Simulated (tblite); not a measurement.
Compound: 3-bromobenzoyl chloride, C₇H₄BrClO.
Atom-mapped SMILES: `[O:1]=[C:2]([Cl:3])[c:4]1[cH:5][cH:6][cH:7][c:8]([Br:9])[cH:10]1` (hydrogens: H11 on C5; H12 on C6; H13 on C7; H14 on C10)

Computed with GFN2-xTB (tblite), gas phase: L-BFGS steps from a force-field or distance-geometry start until the largest atomic force falls under 0.01 eV/Å.

Step 8: E = -808.6004 eV
```
atom  x, y, z in Å  |  force x, y, z in eV/Å
O1      3.0392    0.9803   -0.2267   -0.009   0.004   0.005
C2      2.3549    0.0528    0.0696   -0.131   0.026  -0.031
Cl3     3.1185   -1.4351    0.6112   -0.005  -0.126   0.047
C4      0.8825    0.0146    0.0263   -0.015   0.021  -0.010
C5      0.2501    1.1860   -0.4013    0.044  -0.005   0.018
C6     -1.1268    1.2527   -0.4740    0.012   0.029  -0.012
C7     -1.8985    0.1576   -0.1241    0.023   0.031  -0.031
C8     -1.2680   -1.0043    0.2954    0.066   0.051  -0.007
Br9    -2.3274   -2.5064    0.7712   -0.004  -0.051   0.017
C10     0.1112   -1.0928    0.3766    0.045   0.006   0.007
H11     0.8628    2.0321   -0.6679    0.003   0.032  -0.017
H12    -1.6011    2.1628   -0.8058   -0.041  -0.001   0.003
H13    -2.9746    0.2072   -0.1815   -0.015  -0.039   0.018
H14     0.5766   -2.0081    0.7087    0.028   0.021  -0.009
```

Step 9: E = -808.6015 eV
```
atom  x, y, z in Å  |  force x, y, z in eV/Å
O1      3.0387    0.9821   -0.2272   -0.028  -0.071   0.029
C2      2.3533    0.0546    0.0686   -0.051   0.025  -0.024
Cl3     3.1128   -1.4395    0.6126    0.000  -0.060   0.023
C4      0.8829    0.0155    0.0259   -0.031   0.032  -0.012
C5      0.2507    1.1869   -0.4009    0.002   0.012   0.002
C6     -1.1271    1.2532   -0.4743    0.036   0.034  -0.010
C7     -1.8981    0.1572   -0.1245    0.024   0.029  -0.025
C8     -1.2657   -1.0041    0.2955    0.025   0.034  -0.004
Br9    -2.3278   -2.5078    0.7717    0.025  -0.018   0.007
C10     0.1134   -1.0925    0.3768    0.000  -0.001   0.005
H11     0.8650    2.0325   -0.6682   -0.017   0.022  -0.011
H12    -1.6020    2.1637   -0.8059   -0.031  -0.018   0.008
H13    -2.9750    0.2057   -0.1809    0.013  -0.040   0.017
H14     0.5782   -2.0078    0.7086    0.032   0.019  -0.007
```

Step 10: E = -808.6020 eV
```
atom  x, y, z in Å  |  force x, y, z in eV/Å
O1      3.0380    0.9819   -0.2270   -0.022  -0.083   0.030
C2      2.3513    0.0553    0.0678    0.005  -0.007  -0.004
Cl3     3.1104   -1.4430    0.6138   -0.013  -0.012   0.005
C4      0.8826    0.0163    0.0256   -0.035   0.015  -0.006
C5      0.2510    1.1877   -0.4008    0.003   0.036  -0.012
C6     -1.1265    1.2541   -0.4746   -0.001   0.023  -0.006
C7     -1.8975    0.1576   -0.1252    0.032   0.016  -0.012
C8     -1.2641   -1.0033    0.2955   -0.018   0.015  -0.002
Br9    -2.3275   -2.5089    0.7721    0.043   0.009  -0.001
C10     0.1144   -1.0923    0.3770   -0.009   0.005   0.001
H11     0.8656    2.0332   -0.6686   -0.023   0.014  -0.006
H12    -1.6031    2.1639   -0.8059   -0.022  -0.016   0.008
H13    -2.9750    0.2043   -0.1803    0.028  -0.033   0.012
H14     0.5797   -2.0074    0.7084    0.033   0.018  -0.006
```

**Question.** Estimate the geometry and energy of step 11. (The exact step hangs on the optimiser's Hessian estimate; all steps are aligned on step 10, rigid shifts and turns removed.)

**Answer.** E = -808.6025 eV, largest force 0.068 eV/Å
```
atom  x, y, z in Å  |  force x, y, z in eV/Å
O1      3.0375    0.9807   -0.2264   -0.005  -0.064   0.022
C2      2.3495    0.0553    0.0673    0.031  -0.044   0.017
Cl3     3.1086   -1.4457    0.6147   -0.025   0.015  -0.006
C4      0.8817    0.0171    0.0253   -0.017   0.012  -0.004
C5      0.2514    1.1889   -0.4008   -0.024   0.033  -0.016
C6     -1.1262    1.2551   -0.4750    0.002   0.014  -0.003
C7     -1.8965    0.1583   -0.1259    0.009  -0.003   0.001
C8     -1.2633   -1.0024    0.2954   -0.022  -0.010   0.004
Br9    -2.3265   -2.5095    0.7724    0.049   0.024  -0.006
C10     0.1151   -1.0920    0.3771   -0.027   0.005  -0.002
H11     0.8656    2.0341   -0.6690   -0.014   0.022  -0.007
H12    -1.6044    2.1637   -0.8057   -0.022   0.000   0.001
H13    -2.9744    0.2026   -0.1797    0.037  -0.023   0.006
H14     0.5813   -2.0067    0.7082    0.029   0.020  -0.006
```

The energy changes by -0.0004 eV. The first-order estimate −F·Δx gives -0.0006 eV and the mean of the old and new forces, exact on a quadratic surface, -0.0004 eV. The step makes an angle of 49° with the force vector and moves no atom by more than 0.003 Å.

The cost below is that of the whole relaxation. Time: 0.34 s wall. Hardware: one thread of an Arm Neoverse N1, shared host.
